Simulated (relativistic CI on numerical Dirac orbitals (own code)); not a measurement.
**Forbidden lines of Bk⁹³⁺**

Calculated at this level of theory: Dirac-Coulomb-Breit CI, separate exchange-only KLI orbitals for each configuration, QED by a radiative potential, unscaled Slater integrals (own radial code, finite nucleus).

Configurations in the expansion (outside the closed core 1s2): 2s2, 2s.2p, 2p2, 2p.3s, 2p.3p, 2s.3s, 2s.3p, 2s.3d, 2s.4s, 2s.4p, 2s.4d, 2s.4f, 2s.5s, 2s.5p, 3s2, 2s.5d, 2s.5f, 2s.5g, 3s.3p, 3p2. Levels of other configurations are missing.

```tsv
λ vac (nm)	Lower	Upper	Type	A (s⁻¹)	gf	Branching (%)
0.03901	2s.2p 3P°_0 [2]	2s.5f 3F°_2 [60]	E2	1.30e+13	1.49e-03	2.1
0.03906	2s.2p 3P°_1 [3]	2s.5f 3F°_3 [59]	E2	2.14e+13	3.43e-03	3.4
0.04277	2s.2p 3P°_1 [3]	2s.4f 3F°_3 [45]	E2	3.02e+13	5.80e-03	2.6
0.04687	2s.2p 3P°_2 [5]	2s.5f 3F°_4 [61]	E2	2.62e+13	7.76e-03	4.4
0.04711	2s.2p 1P°_1 [6]	2s.5f 1F°_3 [63]	E2	2.22e+13	5.17e-03	3.8
0.05223	2s.2p 3P°_2 [5]	2s.4f 3F°_4 [47]	E2	3.86e+13	1.42e-02	3.4
0.05252	2s.2p 1P°_1 [6]	2s.4f 1F°_3 [48]	E2	3.27e+13	9.46e-03	2.9
0.05464	2s.2p 3P°_0 [2]	2s.3p 3P°_2 [19]	E2	3.96e+12	8.86e-04	8.6
0.05474	2s.2p 3P°_1 [3]	2s.3p 3P°_2 [19]	E2	6.07e+12	1.36e-03	13.2
0.07158	2s.2p 3P°_2 [5]	2s.3p 3P°_2 [19]	E2	5.86e+12	2.25e-03	12.7
0.07213	2s.2p 1P°_1 [6]	2s.3p 3P°_2 [19]	E2	2.39e+12	9.31e-04	5.2
0.07883	2s.2p 3P°_2 [5]	2s.3p 3P°_0 [14]	E2	1.56e+13	1.45e-03	92.5
0.07950	2s.2p 1P°_1 [6]	2s.3p 3P°_0 [14]	M1	1.17e+12	1.11e-04	6.9
0.13648	2s.3d 3D_2 [22]	2s.5g 3G_4 [62]	E2	7.05e+12	1.77e-02	2.0
0.14198	2s.3d 3D_3 [25]	2s.5g 3G_5 [65]	E2	7.64e+12	2.54e-02	2.2
0.14237	2s.3d 1D_2 [26]	2s.5g 1G_4 [66]	E2	6.92e+12	1.89e-02	2.0
0.23276	2s.2p 3P°_1 [3]	2s.2p 3P°_2 [5]	M1	6.39e+11	2.59e-03	96.6
```

Terms are leading LS components. Brackets give the number of a level in order of energy, since labels repeat. The list gives strong lines, with weight on those to low levels, among the lowest 66 of 76 levels, so that lines to higher ones, which can be the strongest, are missing. Levels whose partners in the same complex of configurations lie outside the list can be far off, and so can their lines. Rates are taken at the computed energies, electric ones in the length gauge.

At this charge energies of transitions that change n are usually good to better than 1 %, and those within a shell (Δn = 0) to a few per cent.

LS names give the leading component of a level, which can be under half, so a name can repeat, a term be missing and a line seem to break the LS rules.

The run behind this needed 1.4 s of wall time on one thread (processor not recorded).
